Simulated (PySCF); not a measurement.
Cl2GaH3S, neutral, multiplicity 1.

```xyz
7

Ga     0.5977    -0.3271     0.0000
H      2.1432    -0.2914     0.0000
Cl    -0.4997    -0.8371     1.8098
Cl    -0.4997    -0.8371    -1.8098
S     -0.1051     2.1900     0.0000
H     -1.0003     1.9270     0.9820
H     -1.0003     1.9270    -0.9820
```

Geometry optimised at r2SCAN-D4/def2-SVP. The structure was generated by enumeration; whether it is a known compound was not checked.

All values below come from PySCF with PBE/pcSseg-1. Non-relativistic, no solvent.

**Question.** Give the absolute GIAO shielding of each atom: isotropic value and principal components (ppm). (Estimate from the structure and the level; the computed values follow.)

**Answer.** 
```tsv
atom	σ(iso)	σ11	σ22	σ33	span
Ga1	1379.8	1166.2	1431.8	1541.3	375.1
H2	25.6	19.2	19.3	38.2	19.0
Cl3	818.4	646.9	837.3	971.1	324.3
Cl4	818.4	646.9	837.3	971.1	324.3
S5	564.3	396.4	638.6	657.8	261.5
H6	28.0	22.1	26.8	35.3	13.2
H7	28.0	22.1	26.8	35.3	13.2
```
